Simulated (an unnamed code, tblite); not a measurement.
Removing and adding an electron: [OsCp(CO)2(PF3)]+ (C7H5F3O2OsP⁺). Total charge 1; singlet. Geometry: PBE-D4/def2-SVP. The unnamed code, gas phase; energy differences of separate SCF runs; the oxidised species was run as a doublet alone; the reduced species was run as a doublet alone.

Cartesian coordinates in Å:
```
Os -0.1280 -0.2373 -0.4142
C -0.3195 1.2198 1.3486
C -0.7209 1.9046 0.1575
C 0.4042 1.9598 -0.7416
C 1.5197 1.3261 -0.0772
C 1.0796 0.8637 1.2017
H -0.9443 1.0366 2.2321
H -1.7211 2.3134 -0.0407
H 0.4277 2.4527 -1.7216
H 2.5341 1.2186 -0.4843
H 1.7023 0.3621 1.9542
C 0.8449 -1.1399 -1.8030
O 1.4762 -1.6182 -2.6400
C -1.7800 -0.5643 -1.3378
O -2.7870 -0.6883 -1.8840
P -0.3501 -2.1519 0.7581
F 0.9850 -2.8316 1.2810
F -1.0719 -3.3912 0.0873
F -1.1510 -2.0346 2.1238
```

In the def2 sets Os takes a core potential; there is no spin–orbit coupling. The xTB rows come from tblite.

```json
{"level": "GFN1-xTB", "−HOMO (eV)": "17.30", "vertical IE (eV)": "19.91", "−LUMO (eV)": "13.67", "vertical EA (eV)": "11.15", "HOMO–LUMO gap (eV)": "3.63", "IE − EA (eV)": "8.76"}
{"level": "GFN2-xTB", "−HOMO (eV)": "15.32", "vertical IE (eV)": "17.96", "−LUMO (eV)": "12.34", "vertical EA (eV)": "9.78", "HOMO–LUMO gap (eV)": "2.98", "IE − EA (eV)": "8.18"}
{"level": "PBE-D4/def2-SVP", "−HOMO (eV)": "11.27", "vertical IE (eV)": "13.79", "−LUMO (eV)": "6.68", "vertical EA (eV)": "–", "HOMO–LUMO gap (eV)": "4.59", "IE − EA (eV)": "–"}
{"level": "PBE0-D4/def2-SVP", "−HOMO (eV)": "12.41", "vertical IE (eV)": "14.05", "−LUMO (eV)": "5.75", "vertical EA (eV)": "4.25", "HOMO–LUMO gap (eV)": "6.66", "IE − EA (eV)": "9.80"}
```

Run but left out: PBE-D4/def2-SVP (neutral doublet: an occupied level 0.03 eV above an empty one).   Raw xTB energy differences between charge states are shifted by several eV; the methods need an empirical correction for them.

Wall time of the runs with 19 atoms in the input: PBE-D4/def2-SVP single point in the unnamed code (2 runs), 7.5 to 14 s each on 6 threads; PBE0-D4/def2-SVP single point in the unnamed code (3 runs), 15 to 49 s each on 6 threads. They ran on Intel Xeon at 2.5 GHz. The times give a sense of scale, and aren't a controlled comparison. The hosts were shared, so the times are rough. The unnamed code was a development build.
